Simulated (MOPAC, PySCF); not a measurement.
C$_{2}$H$_{6}$BN, SMILES `C1[C@H](N)B1` (H–N–C–C torsion 155°), neutral singlet in the gas phase. 

Cartesian coordinates (Å):
SMILES: N[C@@H]1BC1
```xyz
10

N      1.3269     0.6177     0.2155
C      0.3058    -0.2248    -0.3728
B     -1.0183     0.5352    -0.5419
C     -0.9028    -0.5188     0.5472
H      1.8631     1.1063    -0.4894
H      1.9628     0.0956     0.8080
H      0.6073    -1.0560    -1.0101
H     -1.6135     1.4076    -1.0674
H     -1.3677    -1.4879     0.3906
H     -0.8480    -0.2355     1.5935
```
Charge 0, multiplicity 1.

All levels are single points at this geometry (B3LYP-D3(BJ)/def2-TZVP); Pople sets use spherical d functions. Orbital energies aren't observables, and empty levels follow the basis.

HF/6-31G* in PySCF gives gap (eV) = 12.92.

### Question
Estimate the gap (eV) from each of these levels: B3LYP-D3(BJ)/def2-TZVP in PySCF; B3LYP/3-21G in PySCF; B3LYP/6-31G* in PySCF; BP86/6-31G* in PySCF; PBE/6-31G* in PySCF; SVWN5/6-31G* in PySCF; HF/3-21G in PySCF; HF/STO-3G in PySCF; AM1 in MOPAC; PM3 in MOPAC; PM6 in MOPAC; PM7 in MOPAC.

### Answer

```json
[
 {"level": "B3LYP-D3(BJ)/def2-TZVP in PySCF", "gap (eV)": "5.01"},
 {"level": "B3LYP/3-21G in PySCF", "gap (eV)": "4.75"},
 {"level": "B3LYP/6-31G* in PySCF", "gap (eV)": "5.07"},
 {"level": "BP86/6-31G* in PySCF", "gap (eV)": "3.06"},
 {"level": "PBE/6-31G* in PySCF", "gap (eV)": "3.02"},
 {"level": "SVWN5/6-31G* in PySCF", "gap (eV)": "2.82"},
 {"level": "HF/3-21G in PySCF", "gap (eV)": "12.75"},
 {"level": "HF/STO-3G in PySCF", "gap (eV)": "14.90"},
 {"level": "AM1 in MOPAC", "gap (eV)": "10.76"},
 {"level": "PM3 in MOPAC", "gap (eV)": "9.78"},
 {"level": "PM6 in MOPAC", "gap (eV)": "9.15"},
 {"level": "PM7 in MOPAC", "gap (eV)": "8.95"}
]
```
